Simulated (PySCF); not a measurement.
Computed XPS line lists of a few unrelated compounds.

Theory: delta-SCF UKS SCAN, pcX-2 on the ionised atom, pcseg-1 elsewhere, spin-free X2C in PySCF 2.14.0. Geometries: PBE0-D3(BJ)/def2-SVP; isolated species, one conformer each.

Line lists (1s up to Mg, 2p3/2 beyond, nothing for Br; areas count atoms within a level, one atom standing for each set equivalent by bonding):
1. C 1s: 290.21 (area 1), 290.49 (area 3) eV; Si 2p3/2: 106.30 eV
2. C 1s: 293.48 (area 1), 297.64 (area 1) eV; O 1s: 539.97 eV; F 1s: 694.15 eV
3. B 1s: 195.75 eV; C 1s: 290.23 (area 2), 290.29 (area 1), 291.72 (area 1) eV

Structures:
A. `CC(C)(C)[SiH3]`
B. `CB(C)CCBr`
C. `FC1(F)CO1`

**Question.** Which list belongs to which compound?

**Answer.** 
- 1 = A: no other candidate has this set of levels. C 1s: 290.21 sp3 carbon bound to silicon, 290.49 methyl carbon (×3); Si 2p3/2: 106.30 SiH3 silicon.
- 2 = C: no other candidate has this set of levels. C 1s: 293.48 sp3 carbon bound to oxygen, 297.64 CF2 carbon; O 1s: 539.97 epoxide oxygen; F 1s: 694.15 fluorine of a CF2 group (×2).
- 3 = B: no other candidate has this set of levels. B 1s: 195.75 three-coordinate boron; C 1s: 290.23 sp3 carbon bound to boron (×2), 290.29 sp3 carbon bound to boron, 291.72 sp3 C–Br carbon.

The 2p values add to the ΔSCF energy of one spin-free hole a correction within the shell (spin–orbit coupling, ligand field).

Run times: 3 timed runs behind this (inputs of 7 to 17 atoms) needed 14 to 51 s of wall time each, on one thread (processor not recorded).
